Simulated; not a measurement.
Ideal-gas functions of GeH5NSSi (`S[SiH]1[NH][GeH2]1`) at 800 K and 1 bar, from a frequency run at PBE0-D4/def2-TZVP.

Molar mass 151.81 g/mol, point group C1 (symmetry number 1), electronic degeneracy 1, moments of inertia 63.816, 405.198, 425.52 u Å². Harmonic wavenumbers (cm⁻¹, unscaled): 103, 148, 214, 273, 371, 456, 477, 547, 592, 650, 697, 727, 824, 865, 925, 982, 2119, 2130, 2199, 2713, 3650.

Use S(trans) = R[1.5 ln M + 2.5 ln T − 1.1517]; rotational temperatures θ = 24.2544 K / I; S(rot) = R[ln(√π/σ · √(T³/θAθBθC)) + 1.5]; for each mode x = 1.438777 ν̃/T, S = R[x/(eˣ − 1) − ln(1 − e⁻ˣ)] and H = RT x/(eˣ − 1); 1 cm⁻¹ = 0.0119627 kJ/mol; R = 8.31446 J/(mol·K).

Problem. By hand: the entropy, in J/(mol·K).

Solution. Translation 192.0. Rotation: θ = 0.3801, 0.0599, 0.057 K, giving 128.2. Vibration, mode by mode: 22.35, 19.34, 16.30, 14.31, 11.83, 10.19, 9.84, 8.78, 8.18, 7.47, 6.96, 6.65, 5.77, 5.43, 4.98, 4.59, 0.90, 0.89, 0.80, 0.37, 0.09, in all 166.0. Electronic 0.0. Sum 486.2 J/(mol·K).

Problem. By hand: H − E and G − E in kJ/mol, counted from the electronic energy.

Solution. Zero-point energy ½ × 21662 × 0.0119627 = 129.6; thermal vibration 66.0; translation, rotation and pV give 4 RT = 26.6. H − E = 222.2 kJ/mol, and G − E = 222.2 − 800 × 486.2/1000 = -166.8 kJ/mol.

Vibration gives 34 % of the entropy, 41.7 J/(mol·K) of it from the modes under 150 cm⁻¹: soft modes count most, and the harmonic formula is weakest for them. The sum counts one conformer and one mirror image; others add a mixing term.

Wall times of runs on this molecule (9 atoms): PBE0-D4/def2-TZVP relaxation, 40 s; PBE0-D4/def2-TZVP vibrational analysis, 1.9 min. They ran on 4 threads of virtual AMD Turin. The hosts were shared with other jobs. The program was a development build.
